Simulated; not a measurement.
`CCCBN` + CH₄ → `CBN` + `CCC`  (formal exchange of groups at a B–C bond)

Gas-phase electronic energies from the program, PBE0-D4/def2-TZVP geometries. CCSD(T)/CBS is the MP2 limit (def2-TZVPP, def2-QZVPP) plus CCSD(T) − MP2 in def2-TZVPP, frozen cores. This one scheme is used for every species. Functionals use def2-TZVPP. B3LYP here is the variant with VWN-RPA as its local correlation; programs differ in this. One conformer a species, not always the lowest.

(1) Is it downhill or uphill in electronic energy at CCSD(T)/CBS, and by how much? (An estimate is asked.)

(2) What do these levels give: r2SCAN-D4, PBE0-D4, B3LYP-D4, ωB97X-V, PBE, r2SCAN, HF/def2-TZVPP, CCSD(T)/def2-TZVPP, MP2/def2-QZVPP, SCS-MP2/def2-QZVPP, HF/CBS(def2), MP2/CBS(def2)? (Best estimate.)

Largest T1 diagnostic among the species: 0.011.

Results:

(1) Computed: Downhill: ΔE = -0.05 eV.

(2) Computed: r2SCAN-D4 -0.07, PBE0-D4 -0.07, B3LYP-D4 -0.06, ωB97X-V -0.06, PBE -0.09, r2SCAN -0.08, HF/def2-TZVPP -0.13, CCSD(T)/def2-TZVPP -0.05, MP2/def2-QZVPP -0.05, SCS-MP2/def2-QZVPP -0.06, HF/CBS(def2) -0.13, MP2/CBS(def2) -0.05 eV.

In def2-TZVPP, CCSD(T) changes the Hartree–Fock value by +0.08 eV (the triples alone add +0.01 eV) and MP2 changes it by +0.08 eV. The D4 term adds +0.05 eV with B3LYP and +0.03 eV with PBE0; it sums over pairs of atoms, weighted by their polarisabilities, and B3LYP, whose exchange is more repulsive, gets the larger term.

Wall-clock times of runs on species here (5 to 15 atoms): PBE0-D4/def2-TZVPP single point (4 runs), 0.25 to 2.5 s each on 2 to 4 threads; CCSD(T)/def2-QZVPP single point, 4.8 s on 2 threads; PBE0-D4/def2-TZVP relaxation (4 runs), 0.85 to 37 s each on 2 to 4 threads; PBE0-D4/def2-TZVP vibrational analysis (3 runs), 1.7 s to 1.7 min each on 2 threads. The processor was Arm Neoverse V2 (where recorded). Some hosts were shared, and the program was a development build.
